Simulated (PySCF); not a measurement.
Ionisation energy of Rn⁺ by level of theory

Rn⁺ [Xe] 4f14 5d10 6s2 6p5 (2P) → Rn²⁺ [Xe] 4f14 5d10 6s2 6p4 (3P), as a difference of total energies. All numbers are calculated (PySCF 2.14, a scalar-relativistic core potential, in aug-cc-pwCVDZ-PP with ECP60MDF (6s5p4d1f, 48 functions)). Correlated levels: valence and next inner shell: nothing frozen outside the core potential. The calculations carry no spin-orbit coupling.

```
                                method  ionisation energy (eV)
                                   UHF                  18.869
    MP2 (valence and next inner shell)                  19.534
SCS-MP2 (valence and next inner shell)                  19.459
   CCSD (valence and next inner shell)                  19.435
CCSD(T) (valence and next inner shell)                  19.458
```

How much does correlation contribute at CCSD(T) (valence and next inner shell)?

19.458 − (18.869) = 0.589 eV, measured against UHF.

Spin-orbit coupling is strong in these open shells (close to jj coupling). The scalar numbers leave it out and a first-order estimate fails, so it can dominate the gap to the real levels.

Errors of the correlated levels include the incompleteness of this basis.

For comparison: 18.99 ± 0.06 eV (theoretical estimate listed by NIST; NIST Atomic Spectra Database, ionization energies).
